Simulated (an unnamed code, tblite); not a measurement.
Series Cp2HfX2: gap (eV) at several levels, gas phase, relaxed structures; the unnamed code, xTB through tblite. Core potentials for Hf in the def2 sets, no spin–orbit coupling. Names give formal oxidation states. The structures are stationary points that may keep the symmetry of their start. Remarks come from the PBE and PBE0 runs and from stability tests at other levels; not every state was tested.

```json
{"species": "HfCp2(OH)2 (C10H12HfO2)", "state": "singlet", "geometry": "PBE-D4/def2-SVP", "GFN1-xTB": "2.75", "GFN2-xTB": "2.98", "PBE-D4/def2-SVP": "4.49", "r2SCAN-D4/def2-TZVP": "4.82", "PBE0-D4/def2-SVP": "6.44", "PBE0-D4/def2-TZVP": "6.37", "remarks": "–"}
{"species": "HfCp2(CN)2 (C12H10HfN2)", "state": "singlet", "geometry": "PBE-D4/def2-SVP", "GFN1-xTB": "2.13", "GFN2-xTB": "2.15", "PBE-D4/def2-SVP": "3.21", "r2SCAN-D4/def2-TZVP": "3.47", "PBE0-D4/def2-SVP": "5.05", "PBE0-D4/def2-TZVP": "5.00", "remarks": "–"}
{"species": "HfCp2(NCS)2 (C12H10HfN2S2)", "state": "singlet", "geometry": "PBE-D4/def2-SVP", "GFN1-xTB": "1.69", "GFN2-xTB": "2.40", "PBE-D4/def2-SVP": "2.77", "r2SCAN-D4/def2-TZVP": "3.11", "PBE0-D4/def2-SVP": "4.50", "PBE0-D4/def2-TZVP": "4.51", "remarks": "–"}
{"species": "HfCp2Ph2 (C22H20Hf)", "state": "singlet", "geometry": "r2SCAN-D4/def2-SVP", "GFN1-xTB": "2.05", "GFN2-xTB": "1.87", "PBE-D4/def2-SVP": "3.31", "r2SCAN-D4/def2-TZVP": "3.60", "PBE0-D4/def2-SVP": "5.06", "PBE0-D4/def2-TZVP": "5.04", "remarks": "restricted SCF unstable in HF"}
```

Question: Estimate the rows for HfCp2Br2 (C10H10Br2Hf) (singlet, PBE-D4/def2-SVP geometry).

Answer: 
```tsv
species	state	geometry	GFN1-xTB	GFN2-xTB	PBE-D4/def2-SVP	r2SCAN-D4/def2-TZVP	PBE0-D4/def2-SVP	PBE0-D4/def2-TZVP
HfCp2Br2 (C10H10Br2Hf)	singlet	PBE-D4/def2-SVP	2.15	2.37	3.23	3.58	5.06	5.06
```

Over the 5 species that have every level, the mean is 2.15 at GFN1-xTB, 2.35 at GFN2-xTB, 3.40 at PBE-D4/def2-SVP, 3.72 at r2SCAN-D4/def2-TZVP, 5.22 at PBE0-D4/def2-SVP, 5.20 at PBE0-D4/def2-TZVP. Orbital gaps grow with the share of exact exchange and aren't one observable across functionals.

Cost: r2SCAN-D4/def2-SVP relaxation in the unnamed code (43 atoms), 33 s on one NVIDIA H100 GPU, with 2 threads. Time covers all that its run computed. The hosts and some GPUs were shared, so times are rough. The unnamed code was a development build.
